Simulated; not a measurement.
Consider the formal exchange of groups at a C–C bond: `CCCCCCCC#N` + `C#N` → `N#CCCCCC#N` + `CCC`.

Computed with an electronic-structure code on PBE0-D4/def2-TZVP structures; ΔE is electronic, products minus reactants. CCSD(T)/CBS is the MP2 limit (def2-TZVPP, def2-QZVPP) plus CCSD(T) − MP2 in def2-TZVPP, frozen cores. This one scheme is used for every species. Functionals use def2-TZVPP. HSE06 is defined as in plane-wave codes. Each species was taken in one conformer, which may not be the lowest.

`CCCCCCCC#N`:

Cartesian coordinates in Å:
```
C 0.542 3.755 1.040
C 0.042 2.328 1.179
C 0.262 1.497 -0.074
C -0.237 0.067 0.053
C -0.004 -0.756 -1.204
C -0.581 -2.163 -1.157
C 0.082 -3.042 -0.094
C -0.430 -4.401 -0.106
N -0.850 -5.471 -0.133
H 0.033 4.273 0.222
H 0.373 4.332 1.952
H 1.614 3.778 0.826
H -1.026 2.334 1.425
H 0.543 1.843 2.025
H 1.331 1.488 -0.320
H -0.238 1.981 -0.922
H -1.309 0.076 0.287
H 0.257 -0.402 0.912
H -0.448 -0.232 -2.057
H 1.072 -0.809 -1.412
H -0.461 -2.644 -2.131
H -1.657 -2.120 -0.962
H 1.164 -3.082 -0.256
H -0.073 -2.631 0.907
```

`C#N`:

Cartesian coordinates in Å:
```
C 0.022 0.005 0.013
N -0.959 -0.189 -0.546
H 0.938 0.185 0.533
```

`N#CCCCCC#N`:

Cartesian coordinates in Å:
```
N 3.030 1.691 -0.622
C 2.122 1.587 0.076
C 0.953 1.430 0.927
C -0.188 0.703 0.216
C 0.188 -0.703 -0.216
C -0.953 -1.430 -0.927
C -2.122 -1.587 -0.076
N -3.030 -1.692 0.622
H 0.630 2.422 1.253
H 1.255 0.882 1.825
H -1.043 0.668 0.896
H -0.499 1.289 -0.655
H 1.043 -0.668 -0.897
H 0.499 -1.288 0.655
H -0.630 -2.422 -1.253
H -1.255 -0.882 -1.825
```

`CCC`:

Cartesian coordinates in Å:
```
C -0.360 1.074 -0.608
C -0.064 0.179 0.584
C 0.407 -1.206 0.175
H -1.141 0.641 -1.239
H 0.529 1.205 -1.231
H -0.697 2.065 -0.295
H 0.696 0.652 1.216
H -0.961 0.091 1.207
H 0.615 -1.835 1.044
H 1.322 -1.150 -0.422
H -0.348 -1.715 -0.431
```

```tsv
level	ΔE (eV)
revPBE-D4	-0.43
B97M-V	-0.45
HSE06-D4	-0.46
BHLYP-D4	-0.45
CAM-B3LYP	-0.46
RPA@PBE/def2-TZVPP	-0.32
HF/def2-TZVPP	-0.48
CCSD/def2-TZVPP	-0.37
```

What does CCSD(T)/CBS give? (Estimate.)

Computed: -0.35 eV. The listed levels differ from it by -0.08, -0.10, -0.11, -0.10, -0.11, 0.03, -0.13, -0.02 eV.

Largest T1 diagnostic among the species: 0.014.

In def2-TZVPP, CCSD(T) changes the Hartree–Fock value by +0.12 eV (the triples alone add +0.01 eV) and MP2 changes it by +0.10 eV. The D4 term adds +0.04 eV with B3LYP and +0.03 eV with PBE0; it sums over pairs of atoms, weighted by their polarisabilities, and B3LYP, whose exchange is more repulsive, gets the larger term.

B3LYP here is the variant with VWN-RPA as its local correlation; programs differ in this.

CCSD(T)/CBS has its own doubt, a few kJ/mol and more with outer-core shells, so smaller differences from it don't rank the levels.

Wall times of runs on species here (3 to 24 atoms): PBE0-D4/def2-TZVPP single point (4 runs), 0.3 to 16 s each on 2 to 5 threads, plus one NVIDIA H100 GPU for 2 of the runs; PBE-D4/def2-TZVPP single point (4 runs), 0.35 to 23 s each on 2 to 5 threads, plus one NVIDIA H100 GPU for 2 of the runs; CCSD(T)/def2-QZVPP single point, 3.6 s on 2 threads; B97M-V/def2-TZVPP single point (4 runs), 0.85 to 19 s each on 2 to 5 threads, plus one NVIDIA H100 GPU for 2 of the runs; MP2/def2-QZVPP single point (3 runs), 6 to 23 s each on 2 to 5 threads, plus one NVIDIA H100 GPU for 2 of the runs; PBE0-D4/def2-TZVP vibrational analysis (3 runs), 3.6 s to 2.7 min each on 2 threads, plus one NVIDIA H100 GPU for one of the runs. The processor was AMD EPYC 7R13 (where recorded). Some hosts and some GPUs were shared with other jobs. The program was a development build.
